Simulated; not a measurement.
Mg4+, configuration [He] 2s2 2p4 (the NIST ground configuration).

Calculated with a radial shooting solver on a logarithmic mesh with Libxc functionals: non-relativistic Kohn-Sham, PBE, spin-unpolarised, spherical densities, point nucleus.

Energy parts (Ry):
total: -384.00429
kinetic: 383.49564
electron-nucleus: -870.78783
Hartree: 131.12076
exchange-correlation: -27.83286

Orbitals (lengths in bohr, moments of r in powers of bohr; r(max) is where P^2 peaks):
| orbital | occ. | eigenvalue (Ry) | r(max) |
|---|---|---|---|
| 1s | 2 | -99.70760 | 0.08536 |
| 2s | 2 | -11.78503 | 0.5289 |
| 2p | 4 | -9.46759 | 0.4506 |

The highest occupied level is 2p at -128.81 eV. Virial ratio -V/T = 2.00133. The density falls to 0.001 e/bohr^3 at r = 1.90 bohr. Summed over all electrons, <r^2> = 2.881 bohr^2, which gives a Langevin (diamagnetic) susceptibility term of -2.28 x 10^-6 cm^3/mol.

Timing: the run behind this took 0.04 s on one thread (processor not recorded).
